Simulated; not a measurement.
An input meant for BiMe2(OEt) (C₄H₁₁BiO) (charge 0, singlet).

```yaml
crystal:
  periodic: [false, false, false]
  atoms:
    - {symbol: Bi, position_ang: [0.669573, 1.138798, 1.104396]}
    - {symbol: C, position_ang: [2.474570, 0.996341, -0.296402]}
    - {symbol: C, position_ang: [-0.387657, 2.627652, -0.277557]}
    - {symbol: C, position_ang: [-0.884535, -1.519029, 0.825371]}
    - {symbol: C, position_ang: [-1.459547, -2.548284, -0.141379]}
    - {symbol: O, position_ang: [-0.263046, -0.503849, 0.069289]}
    - {symbol: H, position_ang: [2.777973, 2.002081, -0.644934]}
    - {symbol: H, position_ang: [3.620632, 0.491895, 0.257218]}
    - {symbol: H, position_ang: [3.320632, 0.491895, 0.207218]}
    - {symbol: H, position_ang: [-1.270548, 3.065313, 0.225380]}
    - {symbol: H, position_ang: [-0.707295, 2.023452, -1.148250]}
    - {symbol: H, position_ang: [0.310520, 3.426749, -0.592648]}
    - {symbol: H, position_ang: [-0.171540, -2.033802, 1.522446]}
    - {symbol: H, position_ang: [-1.712609, -1.127324, 1.473540]}
    - {symbol: H, position_ang: [-1.961619, -3.374063, 0.404007]}
    - {symbol: H, position_ang: [-2.197116, -2.070032, -0.817137]}
    - {symbol: H, position_ang: [-0.652850, -2.977460, -0.769422]}
basis:
  gaussian: {orbitals: def2-mTZVP}
hamiltonian: {xc: {name: LC-wPBE}, pseudopotentials: {relativity: scalar}}
output: {forces: true}
```

```sh
$ dft run in.yaml --threads 4 --pin off --events-out ev --progress --plain --max-ram 4787MiB
```

It prints (some lines left out):

```
Functional definition: LC-wPBE
  name "LC-wPBE"
  cite "Vydrov & Scuseria, J. Chem. Phys. 125, 234109 (2006) doi:10.1063/1.2409292"
  cite "Heyd & Scuseria, J. Chem. Phys. 120, 7274 (2004) doi:10.1063/1.1668634"
  cite "Ernzerhof & Perdew, J. Chem. Phys. 109, 3313 (1998) doi:10.1063/1.476928"
  cite "Perdew, Burke & Ernzerhof, Phys. Rev. Lett. 77, 3865 (1996) doi:10.1103/PhysRevLett.77.3865"
  parent pbe
  parameter omega = 0.4/bohr
  exchange = pbe_x_sr(omega) + exact_x_lr(omega)
  correlation = pbe_c
1704 factors; their error is unknown
598 factors; integrals over basis functions are off by at most 1.1e-5 eV
mean field evaluation 1: about -12187.1657 eV, gradient 6.8e1 eV
mean field evaluation 2: about -12184.1551 eV, gradient 8.2e1 eV
mean field evaluation 4: about -12197.1106 eV, gradient 4.0e0 eV
mean field evaluation 8: about -12197.1634 eV, gradient 1.0e-1 eV
mean field evaluation 16: about -12197.0646 eV, gradient 4.9e-3 eV
mean field -12197.06457015 eV, -448.2338554856 hartree, gradient 7.6e-5 eV, S^2 0.000000; 0 other end points of the search recorded, 0 dependent functions left out
the calculation of the forces begins
reference -12197.06457016 eV, -448.2338554859 hartree; 33, 33 occupied and 136, 136 virtual orbitals, 1704 factors
Total energy: -12197.06457016 eV, -448.2338554859 hartree
Relativity: scalar
Atom 0 at     0.669573     1.138798     1.104396 Å, force     0.123996    -0.533111    -1.170934 eV/Å
Atom 1 at     2.474570     0.996341    -0.296402 Å, force    -4.220226     2.032844    -1.891806 eV/Å
Atom 2 at    -0.387657     2.627652    -0.277557 Å, force     0.428283    -0.325164    -0.026985 eV/Å
Atom 3 at    -0.884535    -1.519029     0.825371 Å, force    -0.141055    -0.176648     0.365397 eV/Å
Atom 4 at    -1.459547    -2.548284    -0.141379 Å, force    -0.085353    -0.170067    -0.184376 eV/Å
Atom 5 at    -0.263046    -0.503849     0.069289 Å, force     0.149847     0.434613     0.691044 eV/Å
Atom 6 at     2.777973     2.002081    -0.644934 Å, force     0.771858    -0.721797     0.506630 eV/Å
Atom 7 at     3.620632     0.491895     0.257218 Å, force   110.525132     1.358752    18.681968 eV/Å
Atom 8 at     3.320632     0.491895     0.207218 Å, force  -108.190861    -2.237512   -16.982757 eV/Å
Atom 9 at    -1.270548     3.065313     0.225380 Å, force     0.538571    -0.283341    -0.209887 eV/Å
Atom 10 at    -0.707295     2.023452    -1.148250 Å, force     0.189820     0.410890     0.483069 eV/Å
Atom 11 at     0.310520     3.426749    -0.592648 Å, force    -0.466208    -0.405052     0.128654 eV/Å
Atom 12 at    -0.171540    -2.033802     1.522446 Å, force    -0.327530     0.334100    -0.448635 eV/Å
Atom 13 at    -1.712609    -1.127324     1.473540 Å, force     0.472634    -0.154534    -0.418274 eV/Å
Atom 14 at    -1.961619    -3.374063     0.404007 Å, force     0.258849     0.432877    -0.275602 eV/Å
Atom 15 at    -2.197116    -2.070032    -0.817137 Å, force     0.408057    -0.251271     0.388584 eV/Å
Atom 16 at    -0.652850    -2.977460    -0.769422 Å, force    -0.435815     0.254423     0.363912 eV/Å
Dipole moment:     0.409647     0.402561     0.661660 e Å
```

(1) Something in this input is off. What?

Answers

(1) One atom was put on top of another. The calculation finished and met its thresholds. The result belongs to that input, not to the species as meant.

The calculation behind this (17 atoms in its input) took 3.9 s of wall time on 4 threads of Intel Xeon Platinum 8259CL. The host was shared, and the program was a development build.
